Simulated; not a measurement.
Results of a calculation; reference values are marked as such.
Problem. Spin polarisation of the 5f4 shell in neutral neptunium. Start: [Rn] 5f(up 2, down 2) 6d(up 0.5, down 0.5) 7s2; electrons of 5f are moved from spin down to spin up, other shells keep equal spins. Code: a radial shooting solver on a logarithmic mesh with Libxc functionals. Model: non-relativistic Kohn-Sham, LDA (Slater exchange, Perdew-Wang correlation), spin-polarised, spherical densities, point nucleus. Estimate the energy gained and the exchange splitting at a moment of 4 Bohr magnetons.

Solution. At moment 4 the spin-polarisation energy is -2.224 eV and the 5f exchange splitting 2.227 eV, that is 0.557 eV per Bohr magneton; E = -I m^2/4 would give I = 0.556 eV.

Cost: of two timed runs behind this, the shorter took 0.34 s of wall time and the longer 0.37 s, on one thread (processor not recorded).
